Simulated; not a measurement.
An input meant for C22H23BrS⁻, that is (4-tert-butylphenyl)diphenylsulfonium bromide with one electron more (charge -1, doublet).

```yaml
crystal:
  periodic: [false, false, false]
  atoms:
    - {symbol: C, position_ang: [4.953859, -0.297655, -1.463174]}
    - {symbol: C, position_ang: [4.119618, -0.196244, -0.173015]}
    - {symbol: C, position_ang: [4.606531, 1.034259, 0.628490]}
    - {symbol: C, position_ang: [4.345781, -1.480932, 0.659318]}
    - {symbol: C, position_ang: [2.617401, -0.049202, -0.462543]}
    - {symbol: C, position_ang: [1.704986, 0.081321, 0.609966]}
    - {symbol: C, position_ang: [0.329221, 0.215886, 0.396040]}
    - {symbol: C, position_ang: [-0.163130, 0.194174, -0.921260]}
    - {symbol: S, position_ang: [-1.932774, 0.413269, -1.270708]}
    - {symbol: C, position_ang: [-2.300686, 1.527907, 0.189833]}
    - {symbol: C, position_ang: [-1.957841, 2.875153, -0.017542]}
    - {symbol: C, position_ang: [-2.266225, 3.827689, 0.962634]}
    - {symbol: C, position_ang: [-2.938075, 3.439203, 2.134318]}
    - {symbol: C, position_ang: [-3.296059, 2.095806, 2.323272]}
    - {symbol: C, position_ang: [-2.979806, 1.130492, 1.351661]}
    - {symbol: C, position_ang: [-2.774344, -1.072707, -0.690795]}
    - {symbol: C, position_ang: [-2.118105, -2.084068, 0.020720]}
    - {symbol: C, position_ang: [-2.866256, -3.186779, 0.462610]}
    - {symbol: C, position_ang: [-4.243443, -3.262448, 0.204908]}
    - {symbol: C, position_ang: [-4.882156, -2.233933, -0.509702]}
    - {symbol: C, position_ang: [-4.150147, -1.132236, -0.968134]}
    - {symbol: C, position_ang: [0.710224, 0.066015, -2.009283]}
    - {symbol: C, position_ang: [2.087781, -0.043058, -1.768248]}
    - {symbol: H, position_ang: [4.847230, 0.606584, -2.096711]}
    - {symbol: H, position_ang: [6.027770, -0.399576, -1.207100]}
    - {symbol: H, position_ang: [4.671900, -1.181754, -2.070548]}
    - {symbol: H, position_ang: [4.073333, 1.138793, 1.595192]}
    - {symbol: H, position_ang: [5.690002, 0.943470, 0.850476]}
    - {symbol: H, position_ang: [4.451089, 1.970132, 0.053357]}
    - {symbol: H, position_ang: [4.000187, -2.378305, 0.106163]}
    - {symbol: H, position_ang: [5.425153, -1.609069, 0.883254]}
    - {symbol: H, position_ang: [3.802297, -1.448609, 1.625532]}
    - {symbol: H, position_ang: [2.071598, 0.084817, 1.647557]}
    - {symbol: H, position_ang: [-0.348695, 0.343949, 1.251481]}
    - {symbol: H, position_ang: [-1.442547, 3.175741, -0.944310]}
    - {symbol: h, position_ang: [-1.990051, 4.881751, 0.805788]}
    - {symbol: H, position_ang: [-3.188407, 4.189045, 2.899732]}
    - {symbol: H, position_ang: [-3.825582, 1.788700, 3.238332]}
    - {symbol: H, position_ang: [-3.260167, 0.078676, 1.504751]}
    - {symbol: H, position_ang: [-1.036426, -2.028803, 0.204512]}
    - {symbol: H, position_ang: [-2.359768, -3.996897, 1.009038]}
    - {symbol: H, position_ang: [-4.822009, -4.130846, 0.553768]}
    - {symbol: H, position_ang: [-5.959238, -2.295614, -0.726762]}
    - {symbol: H, position_ang: [-4.633049, -0.339087, -1.557412]}
    - {symbol: H, position_ang: [0.289563, 0.005309, -3.027986]}
    - {symbol: H, position_ang: [2.753504, -0.135994, -2.637268]}
    - {symbol: Br, position_ang: [-1.844020, -1.124327, -3.650209]}
basis:
  gaussian: {orbitals: def2-SVPD, fitting: {mean_field: def2-universal-jkfit}}
total_charge: -1
magnetization: {spin_polarized: true, initial_magnetization: 1}
hamiltonian: {xc: {name: B97}}
scf: {lower_state_search: full}
output: {forces: true}
```

```sh
$ dft run in.yaml --threads 2 --pin off --events-out ev --progress --plain --max-ram 22528MiB --backend cuda --devices 0, --max-vram 18GiB
```

It prints (some lines left out):

```
Error: YAML parse error: error: line 39 column 16: `h` is not an element symbol (H … Og, case-exact)
37 |     - {symbol: H, position_ang: [-0.348695, 0.343949, 1.251481]}
38 |     - {symbol: H, position_ang: [-1.442547, 3.175741, -0.944310]}
39 |     - {symbol: h, position_ang: [-1.990051, 4.881751, 0.805788]}
40 |     - {symbol: H, position_ang: [-3.188407, 4.189045, 2.899732]}
41 |     - {symbol: H, position_ang: [-3.825582, 1.788700, 3.238332]}
```

In this input an element symbol is wrong. The input was rejected before any iteration.

Time and hardware: the run behind this (47 atoms in its input) lasted 0.06 s of wall time on one NVIDIA H100 GPU, with 2 threads of AMD EPYC 7R13. The host and GPU were shared with other jobs. The program was a development build.
